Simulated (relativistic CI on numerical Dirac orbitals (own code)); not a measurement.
Method of calculation: Dirac-Coulomb-Breit CI, KLI orbitals optimised for each configuration, model QED (radiative potential, 1s self-energy scaled to tabulated hydrogen-like ionisation energies), unscaled Slater integrals (own radial code, finite nucleus).

Configuration list (outside the closed core [Kr] 4d10): 4f14.5s2.5p6.5d3, 4f14.5s2.5p6.5d2.5f, 4f14.5s2.5p5.5d4, 4f14.5s2.5p6.5d2.6s, 4f14.5s2.5p6.5d2.5g, 4f14.5s.5p6.5d4, 4f14.5s2.5p6.5d2.6p, 4f14.5s2.5p5.5d3.5f, 4f14.5s2.5p6.5d.5f.6s, 4f14.5s2.5p6.5d.6s.6p, 4f14.5s2.5p6.5d2.6d, 4f14.5s2.5p5.5d3.5g, 4f14.5s.5p6.5d3.5f, 4f14.5s2.5p5.5d3.6s, 4f14.5s2.5p6.5d2.7s, 4f14.5s2.5p6.5d2.6f, 4f14.5s2.5p6.5d.5f.5g, 4f14.5s2.5p6.5d2.7p, 4f14.5s2.5p5.5d3.6p, 4f14.5s2.5p6.5d.5g.6p, 4f14.5s2.5p6.5d2.7d, 4f13.5s2.5p6.5d4, 4f14.5s2.5p6.5d2.8s, 4f14.5s2.5p6.5d.5f2, 4f14.5s2.5p6.5f3, 4f14.5s2.5p6.5f2.6s, 4f14.5s2.5p6.5f2.5g, 4f14.5s2.5p6.5f2.6p, 4f14.5s2.5p6.5d.6s2, 4f14.5s2.5p6.5f.6s2, 4f14.5s2.5p6.5g.6s2, 4f14.5s2.5p6.6s2.6p, 4f14.5s2.5p6.5d.5f.6p, 4f14.5s2.5p6.5f.6s.6p, 4f14.5s2.5p6.5f.5g.6p, 4f14.5s2.5p6.5f.6p2, 4f14.5s2.5p6.5d.5g2, 4f14.5s2.5p6.5f.5g2, 4f14.5s2.5p6.5g2.6s, 4f14.5s2.5p6.5g3, 4f14.5s2.5p6.5g2.6p, 4f14.5p6.5d5, 4f14.5p5.5d6, 4f14.5s2.5p6.5d.6p2, 4f14.5s2.5p6.6s.6p2, 4f14.5s2.5p6.5g.6p2, 4f14.5s2.5p6.6p3, 4f14.5s2.5p6.5d.5g.6s, 4f14.5s2.5p6.5f.5g.6s, 4f14.5s2.5p6.5g.6s.6p. Double excitations out of closed p, d and f shells are left out; levels of such configurations are missing from the list, as are those of other unlisted configurations, and high levels can miss mixing partners. These lack a partner that the ground configuration has and come out too high: 4f14.5s2.5p5.5d3.5f, 4f14.5s2.5p6.5d2.6d, 4f14.5s2.5p5.5d3.5g, 4f14.5s.5p6.5d3.5f, 4f14.5s2.5p5.5d3.6s.

At this charge energies of transitions that change n are usually good to better than 1 %, and those within a shell (Δn = 0) to a few per cent. Terms inside the open d or f shell come out 10 to 20 % too wide with unscaled integrals.

Outline of the computed level scheme of Ac XIX. Lowest level of each configuration: 4f14.5s2.5p6.5d3 4F_3/2 at 0.000 eV; 4f14.5s2.5p5.5d4 4P°_3/2 at 89.295 eV; 4f14.5s2.5p6.5d2.6s 4F_3/2 at 98.645 eV.

Some strong electric-dipole decays among the lowest 45 levels: 4f14.5s2.5p5.5d4 4G°_5/2 → 4f14.5s2.5p6.5d3 4F_3/2 (2.9e+10 s⁻¹).

LS names give the leading component of a level, which can be under half, so a name can repeat, a term be missing and a line seem to break the LS rules.

The run behind this took 6.4 s of wall time on one thread of AMD EPYC 9R45 (Zen 5). The host was shared with other jobs, which can slow a run.
